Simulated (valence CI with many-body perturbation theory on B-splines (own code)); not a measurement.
# Energy levels of Md61+

Calculated by configuration interaction combined with many-body perturbation theory (CI+MBPT): four valence electrons over a frozen Dirac-Fock core [Kr], a basis of 7 s, 7 p, 8 d, 6 f, 4 g, 1 h functions for each j, with the one-electron correlation potential Σ1 (screened to all orders), the two-electron term Σ2, the three-electron term Σ3, Breit, model QED; selected single and double excitations, second order for the rest, scaled by the run's own slope (own B-spline code, finite nucleus).

No measured spectrum was set against this ion. As an estimate, large intervals hold to a few tenths of a per cent, small ones and those within an open d or f shell to about a per cent. The list stops below the first excitations out of the core. Only levels of the ground parity were solved; by the run's estimate the other parity begins above the list, which can be wrong where configurations are misplaced.

Levels 1 to 18 of 18, with energies above the lowest level, (4d3/2^4) J=0. "Leading %" is the weight of the configuration and term that name the level; weights of strongly mixed levels are sums over their largest components and can fall short, so below about 35 % the name and the second component can differ from the true leading terms, or belong to a minority configuration. In the jj column 3d3/2^4 stands for four electrons in 3d with j = 3/2. Lifetimes count E1, E2, E3, M1 and M2 decay at the calculated energies, and are blank where another channel may lead or the interval is too uncertain; long ones can be off by a factor of two.

| No. | Configuration | Term | J | E (cm⁻¹) | Leading % | Leading jj | Lifetime |
| --- | --- | --- | --- | --- | --- | --- | --- |
| 1 | 4d⁴ | ³P | 0 | 0 | 62 | 4d3/2^4 (100 %) |  |
| 2 | 4d⁴ | ⁵D | 1 | 713030 | 52 | 4d3/2^3 4d5/2 (100 %) | 121 ns |
| 3 | 4d⁴ | ³F | 4 | 774880 | 27 | 4d3/2^3 4d5/2 (100 %) |  |
| 4 | 4d⁴ | ⁵D | 2 | 793160 | 23 | 4d3/2^3 4d5/2 (99 %) | 51.9 μs |
| 5 | 4d⁴ | ³F | 3 | 806950 | 32 | 4d3/2^3 4d5/2 (99 %) |  |
| 6 | 4d⁴ | ⁵D | 2 | 1465900 | 61 | 4d3/2^2 4d5/2^2 (99 %) | 74.5 ns |
| 7 | 4d⁴ | ⁵D | 0 | 1469600 | 68 | 4d3/2^2 4d5/2^2 (99 %) | 57.8 ns |
| 8 | 4d⁴ | ³H | 4 | 1487100 | 41 | 4d3/2^2 4d5/2^2 (100 %) | 121 ns |
| 9 | 4d⁴ | ⁵D | 3 | 1494400 | 47 | 4d3/2^2 4d5/2^2 (99 %) | 121 ns |
| 10 | 4d⁴ | ³H | 5 | 1513800 | 65 | 4d3/2^2 4d5/2^2 (100 %) | 255 ns |
| 11 | 4d⁴ | ¹I | 6 | 1531300 | 57 | 4d3/2^2 4d5/2^2 (100 %) |  |
| 12 | 4d⁴ | ³D | 1 | 1539700 | 47 | 4d3/2^2 4d5/2^2 (99 %) | 139 ns |
| 13 | 4d⁴ | ³F | 3 | 1550000 | 45 | 4d3/2^2 4d5/2^2 (99 %) | 200 ns |
| 14 | 4d⁴ | ³G | 4 | 1558700 | 50 | 4d3/2^2 4d5/2^2 (100 %) | 642 ns |
| 15 | 4d⁴ | ³F | 2 | 1565800 | 35 | 4d3/2^2 4d5/2^2 (99 %) | 409 ns |
| 16 | 4d⁴ | ³F | 2 | 1626900 | 55 | 4d3/2^2 4d5/2^2 (99 %) | 129 ns |
| 17 | 4d⁴ | ³F | 4 | 1651100 | 64 | 4d3/2^2 4d5/2^2 (99 %) | 471 ns |
| 18 | 4d⁴ | ¹D | 2 | 1717000 | 54 | 4d3/2^2 4d5/2^2 (99 %) | 2.71 μs |

The ionisation energy to 4d³ ²D3/2 of the next ion comes out as 4111 eV (NIST: 4109 ± 12 eV (theoretical)). All 18 levels together are meant to be complete up to 1724700 cm⁻¹.

The calculation behind this took 40 s of wall time on one thread of Arm Neoverse V2. The host was shared, so the time is rough.
